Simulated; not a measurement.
Results of a calculation; reference values are marked as such.
Species: Ta VIII. Configuration: [Kr] 4d10 4f13 5s1 5p6 (not the ground configuration).

Level of theory: scalar-relativistic Kohn-Sham, r2SCAN, spin-polarised, spherical densities, finite nucleus; open shells are filled with parallel spins first (spin-orbit coupling, left out, can overturn this in heavy ions); meta-GGA in the generalised Kohn-Sham scheme; Fermi nuclear charge, rms radius 5.3507 fm (a radial shooting solver on a logarithmic mesh with Libxc functionals).

Energy parts (eV):
part                       energy
total                  -424219.73
kinetic                 466008.72
electron-nucleus      -1040546.43
Hartree                 158803.98
exchange-correlation     -8486.00

Orbitals (lengths in bohr, moments of r in powers of bohr; r(90%) holds 90 % of the orbital's charge):
orbital,occ.,eigenvalue (eV),r(90%),<r^2>,<r>,<r^4>
1s up,1,-67546.70,0.0340,0.0004789,0.01867,6.214e-07
1s down,1,-67546.54,0.0340,0.0004789,0.01867,6.214e-07
2s up,1,-11721.45,0.122,0.007374,0.07894,0.00009392
2s down,1,-11721.36,0.122,0.007374,0.07894,0.00009391
2p up,3,-10283.43,0.115,0.006086,0.07057,0.00007338
2p down,3,-10283.32,0.115,0.006085,0.07057,0.00007338
3s up,1,-2779.685,0.300,0.04786,0.2046,0.003454
3s down,1,-2778.818,0.300,0.04784,0.2045,0.003451
3p up,3,-2349.907,0.306,0.04860,0.2047,0.003709
3p down,3,-2349.026,0.306,0.04857,0.2047,0.003706
3d up,5,-1847.394,0.288,0.04041,0.1857,0.002882
3d down,5,-1846.689,0.288,0.04039,0.1856,0.002879
4s up,1,-658.8483,0.657,0.2368,0.4581,0.08129
4s down,1,-657.1371,0.657,0.2368,0.4582,0.08118
4p up,3,-516.9316,0.706,0.2689,0.4863,0.1077
4p down,3,-515.2423,0.706,0.2687,0.4862,0.1073
4d up,5,-334.2850,0.779,0.3133,0.5202,0.1579
4d down,5,-332.5265,0.778,0.3127,0.5198,0.1570
5s up,1,-173.7122,1.49,1.228,1.049,2.143
5s down,0,-170.9540,1.50,1.241,1.054,2.193
5p up,3,-135.5531,1.68,1.547,1.176,3.437
5p down,3,-133.3651,1.69,1.572,1.185,3.557
4f up,7,-131.7120,0.988,0.4473,0.6030,0.4269
4f down,6,-129.8231,0.987,0.4473,0.6028,0.4290

The highest occupied level is 4f down at -129.82 eV. The configuration is held as typed, so some empty levels lie below it. Summed over all electrons, <r^2> = 22.46 bohr^2, which gives a Langevin (diamagnetic) susceptibility term of -17.8 x 10^-6 cm^3/mol. The spin density at the nucleus is 831.4 e/bohr^3 (1s 4.0, 2s 1.4, 3s -5.6, 4s 4.9, 5s 826.7). Spin moment in Bohr magnetons: 2. The electron density at the nucleus is 1.393e+06 e/bohr^3 (large components only).

Timing: the calculation behind this took 0.22 s (wall time) on one thread (processor not recorded).
